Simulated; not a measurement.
An input meant for the cluster Mo2P2 (charge 0, triplet; atoms displaced at random, 0.08 Å in each coordinate).

```yaml
crystal:
  periodic: [false, false, false]
  atoms:
    - {symbol: Mo, position_ang: [0.056447, -1.082074, -0.019391]}
    - {symbol: Mo, position_ang: [0.035550, 0.921104, 0.064584]}
    - {symbol: P, position_ang: [2.061275, -0.510150, 0.006735]}
    - {symbol: P, position_ang: [-2.009525, 0.514882, 0.055086]}
basis:
  gaussian: {orbitals: def2-TZVP, fitting: {mean_field: cc-pVTZ-jkfit}}
magnetization: {spin_polarized: true, initial_magnetization: 2}
hamiltonian: {xc: {name: HF}}
correlation: {method: mp2, frozen_orbitals: {Mo: 0}}
scf: {omitted_lower_state_checks: [starts]}
output: {forces: true}
```

```sh
$ dft run in.yaml --threads 4 --pin off --events-out ev --progress --plain --max-ram 3916MiB
```

Output, abridged:

```
Functional definition: HF
Error: "frozen_orbitals" has no count for P
```

Q: Something in this input is off. What?

A: Frozen orbitals are typed for one element alone, and the program wants a count for each (the count typed has to fit that element's core, too). The input was rejected before any iteration.

Timing: the calculation behind this (4 atoms in its input) lasted 0.05 s of wall time on 4 threads of Arm Neoverse V2. The host was shared, so the time is rough. The program was a development build.
